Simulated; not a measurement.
`[AlH2][BH]C[SeH]` + `CC=N` → `CC(=N)[SeH]` + `C[BH][AlH2]`  (formal exchange of groups at the Se–C bond)

Computed with an electronic-structure code on PBE0-D4/def2-TZVP structures; ΔE is electronic, products minus reactants. CCSD(T)/CBS is the MP2 limit (def2-TZVPP, def2-QZVPP) plus CCSD(T) − MP2 in def2-TZVPP, frozen cores. For Se outer-core shells are correlated without core-valence functions, which leaves a few kJ/mol of doubt a bond. Scalar relativity is left out up to krypton. One conformer a species, not always the lowest. Close contacts that the SMILES don't draw, and that count in the energies: Se···Al 2.75 Å in `[AlH2][BH]C[SeH]`.

```
           species  CCSD(T)/CBS(def2) energy (Eh)
`[AlH2][BH]C[SeH]`                    -2709.12641
            `CC=N`                     -133.79309
     `CC(=N)[SeH]`                    -2534.50118
     `C[BH][AlH2]`                     -308.41859
```

(1) Work out ΔE.

Largest T1 diagnostic among the species: 0.012.

## Answers

(1) ΔE = (-2534.50118) + (-308.41859) − (-2709.12641) − (-133.79309) = -0.00027 Eh = -0.2 kcal/mol.

From PBE to PBE0 (25 % exact exchange), in def2-TZVPP and without D4, ΔE moves by +1.2 kcal/mol. The D4 term adds +0.9 kcal/mol with B3LYP and +0.5 kcal/mol with PBE0; it sums over pairs of atoms, weighted by their polarisabilities, and B3LYP, whose exchange is more repulsive, gets the larger term.

B3LYP here is the variant with VWN-RPA as its local correlation; programs differ in this.

Wall times of runs on species here (8 to 10 atoms): PBE0-D4/def2-TZVPP single point (4 runs), 1 to 3.1 s each; MP2/def2-QZVPP single point (4 runs), 6 to 21 s each; PBE0-D4/def2-TZVP vibrational analysis (3 runs), 29 to 84 s each; CCSD(T)/def2-TZVPP single point (4 runs), 9.5 s to 1.9 min each. They ran on 2 to 4 threads of AMD EPYC 9R45 or Arm Neoverse V2 (where recorded). Some hosts were shared, so the times are rough. The program was a development build.
